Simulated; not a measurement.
Complexes of Cr with 3 d electrons: PBE-D4/def2-SVP single points on relaxed structures, gas phase. HOMO and LUMO are taken over both spins. Binding counts from free atoms in the multiplicity of their measured ground term, without zero-point energy. Names give formal oxidation states. A dash marks a value that wasn't run or was left out as unsound. The structures are stationary points that may keep the symmetry of their start.

| species | atoms | state | geometry | HOMO (eV) | LUMO (eV) | gap (eV) | binding per atom (eV) | point group (within 0.1 Å) |
| --- | --- | --- | --- | --- | --- | --- | --- | --- |
| CrCl3 | 4 | quartet | B3LYP-D4/def2-SVP | -6.36 | -5.40 | 0.95 | 2.87 | – |
| cis-[Cr(CN)2(en)2]+ (C6H16CrN6⁺) | 29 | quartet | r2SCAN-D4/def2-SVP | -9.42 | -6.91 | 2.52 | – | C2 |
| Cr(NH2)3 (CrN3H6) | 10 | quartet | r2SCAN-D4/def2-SVP | -4.31 | -1.69 | 2.63 | 3.42 | D3 |
| Cr(3-Clacac)3 (C15H18Cl3CrO6) | 43 | quartet | PBE-D4/def2-SVP | -4.69 | -3.05 | 1.64 | 4.84 | – |
| fac-Cr(maa)3 (C15H21CrO9) | 46 | quartet | PBE-D4/def2-SVP | -4.47 | -2.40 | 2.07 | 4.89 | – |
| fac-CrCl3(PH3)3 (CrP3H9Cl3) | 16 | quartet | PBE-D4/def2-SVP | -4.99 | -2.84 | 2.14 | 2.82 | C3v |

(1) Estimate the rows for Cr(NMe3)2Cl3 (C6H18Cl3CrN2) (quartet, r2SCAN-D4/def2-SVP geometry); trans-[CrF2(en)2]+ (C4H16CrF2N4⁺) (quartet, PBE-D4/def2-SVP geometry); CrCl tetrapyrazinoporphyrazine (C24H8ClCrN16) (quartet, r2SCAN-D4/def2-SVP geometry).

(1) 
```csv
species,atoms,state,geometry,HOMO (eV),LUMO (eV),gap (eV),binding per atom (eV),point group (within 0.1 Å)
Cr(NMe3)2Cl3 (C6H18Cl3CrN2),30,quartet,r2SCAN-D4/def2-SVP,-4.71,-3.98,0.72,3.94,–
trans-[CrF2(en)2]+ (C4H16CrF2N4⁺),27,quartet,PBE-D4/def2-SVP,-7.83,-5.92,1.90,–,D2
CrCl tetrapyrazinoporphyrazine (C24H8ClCrN16),50,quartet,r2SCAN-D4/def2-SVP,-5.73,-4.46,1.27,6.00,C4v
```

The gap (eV) runs from 0.72 (Cr(NMe3)2Cl3) to 2.63 (Cr(NH2)3).

Cost: 27 of the runs behind this (inputs of 4 to 50 atoms) took 1.4 to 94 s of wall time each (median 20 s), on 2 to 8 threads of various AMD EPYC, Arm Neoverse and Intel Xeon processors, plus one NVIDIA H100 GPU for 15 of the runs. Of these: PBE-D4/def2-SVP single point (9 runs, 4 to 50 atoms), 1.4 to 22 s each on 2 to 8 threads, plus one NVIDIA H100 GPU for 5 of the runs; r2SCAN-D4/def2-SVP relaxation (4 runs, 10 to 50 atoms), 25 to 94 s each on 2 to 4 threads, plus one NVIDIA H100 GPU for 3 of the runs. This isn't a like-for-like benchmark. The hosts and some GPUs were shared, and the program was a development build.
